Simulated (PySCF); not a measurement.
## A survey of ²⁹Si NMR shifts

Level of theory: NMR shieldings at PBE0/pcSseg-1/GIAO, structure optimised with GFN2-xTB, in PySCF (in vacuum, one averaged value for each set of equivalent atoms, one conformer, relativity neglected).

Shieldings were converted by a linear fit to measured shifts: ²⁹Si: δ = 279.94 − 0.822σ (rms 8.9 ppm, 72 shifts, 25.8 ppm with the 6 outliers that the fit left out vs TMS, solution or neat liquid). A few per cent of atoms miss by over 2 rms, more outside the fitted compound classes.

**Question.** Give the ²⁹Si shifts of `CC(=O)c1cnn([SiH3])n1`, `C#C[C@H](C)C[SiH2][SiH2]CF`, `[SiH3][SiH2]OC1CCCC1`, `CO[SiH2]C#C[SiH3]`, `C=CO[SiH2]CC(=O)N[SiH3]`, `CCO[Si@H](C)/C=C\[SiH3]`, `ClC[SiH2][Si@@H](Cl)CCl`, `[SiH3]c1cncpc1C1CC1`, `C=CC[Si](C)(C)O[SiH3]`.

**Answer.** 
| compound | environment | δ (ppm) |
| --- | --- | --- |
| CC(=O)c1cnn([SiH3])n1 | silicon bonded to N, 3 H | -42.3 |
| [CH:1]#[C:2][C@H:3]([CH3:4])[CH2:5][SiH2:6][SiH2:7][CH2:8][F:9] | Si6: silicon bonded to C, Si, 2 H | -71.9 |
| [CH:1]#[C:2][C@H:3]([CH3:4])[CH2:5][SiH2:6][SiH2:7][CH2:8][F:9] | Si7: silicon bonded to C, Si, 2 H | -74.6 |
| [SiH3:1][SiH2:2][O:3][CH:4]1[CH2:5][CH2:6][CH2:7][CH2:8]1 | Si2: silicon bonded to O, Si, 2 H | -33.1 |
| [SiH3:1][SiH2:2][O:3][CH:4]1[CH2:5][CH2:6][CH2:7][CH2:8]1 | Si1: silicon bonded to Si, 3 H | -105.7 |
| [CH3:1][O:2][SiH2:3][C:4]#[C:5][SiH3:6] | Si3: silicon bonded to C, O, 2 H | -48.8 |
| [CH3:1][O:2][SiH2:3][C:4]#[C:5][SiH3:6] | Si6: silicon bonded to C, 3 H | -88.9 |
| [CH2:1]=[CH:2][O:3][SiH2:4][CH2:5][C:6](=[O:7])[NH:8][SiH3:9] | Si4: silicon bonded to C, O, 2 H | -39.1 |
| [CH2:1]=[CH:2][O:3][SiH2:4][CH2:5][C:6](=[O:7])[NH:8][SiH3:9] | Si9: silicon bonded to N, 3 H | -66.8 |
| [CH3:1][CH2:2][O:3][Si@H:4]([CH3:5])/[CH:6]=[CH:7]\[SiH3:8] | Si4: silicon bonded to 2 C, O, H | -21.9 |
| [CH3:1][CH2:2][O:3][Si@H:4]([CH3:5])/[CH:6]=[CH:7]\[SiH3:8] | Si8: silicon bonded to C, 3 H | -73.9 |
| [Cl:1][CH2:2][SiH2:3][Si@@H:4]([Cl:5])[CH2:6][Cl:7] | Si4: silicon bonded to C, Cl, Si, H | -17.4 |
| [Cl:1][CH2:2][SiH2:3][Si@@H:4]([Cl:5])[CH2:6][Cl:7] | Si3: silicon bonded to C, Si, 2 H | -67.3 |
| [SiH3]c1cncpc1C1CC1 | silicon bonded to C, 3 H | -66.1 |
| [CH2:1]=[CH:2][CH2:3][Si:4]([CH3:5])([CH3:6])[O:7][SiH3:8] | Si4: silicon bonded to 3 C, O | -4.2 |
| [CH2:1]=[CH:2][CH2:3][Si:4]([CH3:5])([CH3:6])[O:7][SiH3:8] | Si8: silicon bonded to O, 3 H | -43.5 |

Timing: 9 timed runs behind this (PBE0/pcSseg-1 NMR shielding; inputs of 14 to 22 atoms) took 26 s to 1.7 min of wall time each (median 72 s), on one thread of various Arm Neoverse and Intel Xeon processors. The hosts were shared with other jobs.
